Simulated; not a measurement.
C2H6SSi2 can be A, `C#C[SiH2]S[SiH3]`, or B, `C=C1[SiH2][SiH2]S1`.

Calculated with an electronic-structure code (gas phase, PBE0-D4/def2-TZVP geometries, no zero-point term in ΔE). CBS: MP2 limit from def2 TZ/QZ plus the TZ coupled-cluster correction, frozen cores. Functionals use def2-TZVPP. B3LYP here is the variant with VWN-RPA as its local correlation; programs differ in this. One conformer a species, not always the lowest.

A:

```xyz
11

C     1.119   -2.140   -0.701
C     0.195   -1.378   -0.848
Si   -1.174   -0.190   -1.027
S    -1.632    0.723    0.843
Si    0.352    1.347    1.356
H     1.933   -2.817   -0.575
H    -0.770    0.826   -2.027
H    -2.401   -0.894   -1.465
H     1.118    0.246    1.987
H     0.197    2.465    2.317
H     1.065    1.813    0.139
```

B:

```xyz
11

C     2.0246    0.4860   -0.7184
C     0.8612    0.2562   -0.1180
Si   -0.5001   -0.9958   -0.4646
Si   -1.6969    0.3278    1.0285
S     0.2709    1.1951    1.2835
H     2.3373   -0.1241   -1.5589
H     2.7005    1.2754   -0.4037
H    -0.1695   -2.3476    0.0616
H    -0.9020   -1.1206   -1.8917
H    -2.6915    1.2955    0.4938
H    -2.2344   -0.2479    2.2879
```

(1) Which is lower in electronic energy at CCSD(T)/CBS, and by how much? (Estimate.)

(2) Give E(B) − E(A) in kcal/mol with CCSD(T)/def2-TZVPP, B3LYP-D4, HF/def2-TZVPP, PBE0-D4, ωB97M-V, MP2/def2-TZVPP, r2SCAN-D4. (Best estimate.)

Largest T1 diagnostic: 0.014.

## Answers

(1) The program gave: A, by 2.6 kcal/mol.

(2) The program gave: CCSD(T)/def2-TZVPP 2.5, B3LYP-D4 0.5, HF/def2-TZVPP 10.1, PBE0-D4 -6.2, ωB97M-V 1.6, MP2/def2-TZVPP 4.8, r2SCAN-D4 -2.3. The order is the other way round with PBE0-D4, r2SCAN-D4.

From PBE to PBE0 (25 % exact exchange), in def2-TZVPP and without D4, E(B) − E(A) moves by +0.8 kcal/mol. The D4 term adds −0.9 kcal/mol with B3LYP and −0.4 kcal/mol with PBE0; it sums over pairs of atoms, weighted by their polarisabilities, and B3LYP, whose exchange is more repulsive, gets the larger term.

Wall-clock times of runs on species here (11 atoms): PBE0-D4/def2-TZVPP single point (2 runs), 3.3 to 4.1 s each; r2SCAN-D4/def2-TZVPP single point (2 runs), 4.8 to 6.5 s each; B3LYP-D4/def2-TZVPP single point (2 runs), 4.8 to 7 s each; wB97M-V/def2-TZVPP single point (2 runs), 12 to 15 s each; PBE0-D4/def2-TZVP relaxation (2 runs), 37 to 66 s each; CCSD(T)/def2-TZVPP single point (2 runs), 1.9 to 2.8 min each. They ran on 4 threads of Arm Neoverse V1 or Arm Neoverse V2. The hosts were shared, so the times are rough. The program was a development build.
